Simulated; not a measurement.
`FC(F)(F)O[SiH3]` + NH₃ → `N[SiH3]` + `OC(F)(F)F` at 500 K and 1 bar (ligand exchange at the Si–O bond).

Program: an electronic-structure code. Geometries: PBE0-D4/def2-TZVP. ΔE: electronic, gas phase. CCSD(T)/CBS adds triple-zeta CCSD(T) − MP2 to the extrapolated MP2 energy (def2 sets, frozen cores). This one scheme is used for every species. One conformer a species, not always the lowest.

| species | CCSD(T)/CBS energy (Eh) | H − E (kJ/mol) | S (J/(mol·K)) |
| --- | --- | --- | --- |
| `FC(F)(F)O[SiH3]` | -703.52608 | 161.7 | 412.8 |
| NH₃ | -56.50880 | 108.2 | 211.8 |
| `N[SiH3]` | -346.80422 | 161.3 | 303.9 |
| `OC(F)(F)F` | -413.21409 | 107.2 | 331.6 |

H − E and S are ideal-gas, rigid-rotor, harmonic terms from PBE0-D4/def2-TZVP, for one conformer and one mirror image of each species. 1 Eh = 2625.50 kJ/mol, R = 8.31446 J/(mol·K).

Question: By hand: ΔE, ΔH, ΔS and ΔG.

Answer: ΔE = (-346.80422) + (-413.21409) − (-703.52608) − (-56.50880) = 0.01657 Eh = 43.5 kJ/mol. Δ(H − E) = 161.3 + 107.2 − 161.7 − 108.2 = -1.4, so ΔH = 42.1 kJ/mol. ΔS = 303.9 + 331.6 − 412.8 − 211.8 = 10.9 J/(mol·K). ΔG = 42.1 − 500 × (10.9)/1000 = 36.6 kJ/mol.

Question: By hand: the equilibrium constant, and the temperature at which ΔG would vanish if ΔH and ΔS stayed fixed.

Answer: log₁₀ K = −ΔG/(RT ln 10) = -3.8. ΔG = 0 at ΔH/ΔS = 3862 K, far beyond where these terms or the molecules hold.

The number of gas molecules stays the same, so ΔS is small and ΔH decides. A doubt of 5 kJ/mol in ΔE shifts log₁₀ K by 0.5 here. Other conformers and mirror images would add mixing entropy, several J/(mol·K) or more a flexible species. Modes under 60 cm⁻¹, often nearly free rotors, make the harmonic entropy too high. These are equilibria of isolated gas molecules and say nothing of rates. Largest T1 diagnostic: 0.012 (customary marks: 0.02 for closed shells, 0.045 for open ones).

Wall-clock times of runs on species here (4 to 9 atoms): PBE0-D4/def2-TZVP relaxation (4 runs), 2.4 to 48 s each; PBE0-D4/def2-TZVP vibrational analysis (4 runs), 7.5 s to 2.3 min each. They ran on 2 to 4 threads of various AMD EPYC and Arm Neoverse processors (where recorded). Some hosts were shared with other jobs. The program was a development build.
